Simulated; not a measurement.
Reactions of C4H4F2, SMILES `CC#CC(F)F`.

Calculated with an electronic-structure code (gas phase, PBE0-D4/def2-TZVP geometries, no zero-point term in ΔE). CCSD(T)/CBS adds triple-zeta CCSD(T) − MP2 to the extrapolated MP2 energy (def2 sets, frozen cores). This one scheme is used for every species. DFT in def2-TZVPP. One conformer a species, not always the lowest.

```tsv
reaction	CCSD(T)/CBS(def2) (eV)
`CC#CC(F)F` + HCl → `FC(F)Cl` + `C#CC`	0.27
`CC#CC(F)F` + CH₃NH₂ → `CC#CNC` + `FCF`	0.27
`CC#CC(F)F` + `BO` → `CC#CBO` + `FCF`	?
`CC#CC(F)F` + `[SiH3][SiH3]` → `FC(F)[SiH2][SiH3]` + `C#CC`	0.03
```

Task: Fill in the missing values. (An estimate is asked.)

Result: Computed: `CC#CC(F)F` + `BO` → `CC#CBO` + `FCF`: -0.85 eV.

Largest T1 diagnostic: 0.014, for `BO`.

Wall-clock times of runs on species here: PBE0-D4/def2-TZVP vibrational analysis (9 runs), 1.5 s to 2.6 min each. They ran on 2 to 4 threads of various AMD EPYC and Arm Neoverse processors (where recorded). Some shared hosts; development build.
